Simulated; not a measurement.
The numbers below are computed, except where a source is named.
Species: Rn2+. Configuration: [Hg] 6p4. Level of theory: scalar-relativistic Kohn-Sham, PBE, spin-polarised, spherical densities, point nucleus; open shells are filled with parallel spins first (spin-orbit coupling, left out, can overturn this in heavy ions) (a radial shooting solver on a logarithmic mesh with Libxc functionals).

Unscreened Slater integrals over Kohn-Sham orbitals (cm^-1). They are taken over the spin-up orbitals.

| integral | value |
|---|---|
| F0(6p,6p) | 88266 |
| F2(6p,6p) | 48478 |
| F0(6p,6s) | 96559 |
| G1(6p,6s) | 60486 |
| F0(6p,5d) | 107830 |
| F2(6p,5d) | 35192 |
| G1(6p,5d) | 11962 |
| G3(6p,5d) | 10784 |
| F0(6s,6s) | 109060 |
| F0(6s,5d) | 128640 |
| G2(6s,5d) | 24539 |
| F0(5d,5d) | 183910 |
| F2(5d,5d) | 97098 |
| F4(5d,5d) | 65513 |

Derived for the open shells (J is the average intra-shell exchange parameter used in DFT+U). 6p: J = F2/5 = 9696 cm^-1.

Cost: the run behind this took 0.32 s on one thread (processor not recorded).
